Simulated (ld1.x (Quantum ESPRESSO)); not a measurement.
Cu: excitation energies, all-electron against TM

```
Element                 : Cu
Generator               : ld1.x (Quantum ESPRESSO) 7.5
Type                    : norm-conserving Troullier–Martins (Kleinman–Bylander form)
Functional              : PBEsol
Relativity              : scalar-relativistic
Frozen core             : [Ne]
Valence charge          : 19
Reference configuration : 3s2 3p6 3d10 4s1 4p0
Partial waves           : 3s (bound): rc 0.65 bohr; 3d (bound): rc 1.72 bohr; 3p (bound): rc 1.20 bohr
Local potential         : the p channel
Core correction         : Bessel-smoothed model core, default radius (core density twice the valence density)
```

Occupied shells without a wave of their own: 4s. They enter only through the test configuration that unscreens the potential, and ld1.x also counts them in the model core charge.

Energies are relative to the spin-unpolarised reference configuration 3s2 3p6 3d10 4s1 4p0; without spin polarisation the order of configurations can differ from experiment.

ld1.x takes every shell without a wave as core, so the model core holds the 4s electrons as well and exchange and correlation see them twice. This cancels in the reference configuration, but the file is broken for other ones, and its errors say nothing about a proper core correction.

| valence configuration | charge | ΔE all-electron (eV) | error AE − PS (meV) |
| --- | --- | --- | --- |
| 3s2 3p6 3d10 4s0 4p0 | +1 | 8.103 | -240 |
| 3s2 3p6 3d9 4s0 4p0 | +2 | 29.416 | -530 |
| 3s2 3p6 3d8 4s0 4p0 | +3 | 68.408 | -745 |
| 3s2 3p6 3d10 4s0.5 4p0 | +0.5 | 3.154 | -74 |
| 3s2 3p6 3d9 4s1 4p1 | 0 | 6.863 | -6.4 |
| 3s2 3p6 3d7 4s0 4p0 | +4 | 128.083 | -550 |
| 3s1 3p6 3d10 4s1 4p0 | +1 | 121.946 | -449 |

Levels in the configuration 3s2 3p6 3d7 4s0 4p0:

```tsv
level	all-electron (eV)	pseudo (eV)
3s	-183.440	-183.609
3p	-140.446	-140.637
3d	-70.899	-70.336
```

The calculation behind this took 1.5 s on one thread (processor not recorded).
